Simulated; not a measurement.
Results of a calculation; reference values are marked as such.
Task: These are the eigenvalues of the occupied orbitals of an atom or ion with whole-number occupations (eV). Level of theory: scalar-relativistic Kohn-Sham, exchange-only LDA, spin-polarised, spherical densities, point nucleus (a radial shooting solver on a logarithmic mesh with Libxc functionals).

1s up: -122266.7
1s down: -122266.6
2s up: -25487.21
2s down: -25485.60
2p up: -21625.73
2p down: -21624.30
3s up: -8664.899
3s down: -8663.723
3p up: -7587.021
3p down: -7585.739
3d up: -6703.056
3d down: -6701.485
4s up: -4092.745
4s down: -4088.357
4p up: -3694.791
4p down: -3690.457
4d up: -3343.631

Which element is it, and in what charge state? The configuration may be excited. Open shells, if any, are filled with parallel spins first.

Result: Z = 93, neptunium, charge +56: Np56+ in [Kr] 4d1. The list shows which subshells hold electrons but not how many an open one holds; the 1s level, -4493.2 hartree, gives Z - s = 94.8 by -(Z - s)^2/2, which with screening and relativity narrows Z to a few neighbours, and the depths of the outer levels then fix element, charge and occupations together.

The run behind this took 0.2 s of wall time on one thread (processor not recorded).
